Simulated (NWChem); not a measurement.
```csv
,SMILES,formula,geometry optimised at
A,N[Se]N,N2H4Se,PBE0/def2-SVP
B,[NH2][Be][NH2],BeN2H4,PBE0/def2-SVP
C,[Mg]([NH2])[NH2],MgN2H4,PBE0/def2-SVP
D,[NH2][SnH],"SnNH3, singlet",PBE0/def2-SVP
```

**Question.** Rank by lowest singlet excitation energy, lowest first, as NWChem gives it at B3LYP/def2-SVPD, TDA; def2 core potentials past Kr. Flexible species stand in one conformer each, which need not be the lowest.

**Answer.** D (3.41 eV), C (4.01 eV), A (4.95 eV), B (5.78 eV)
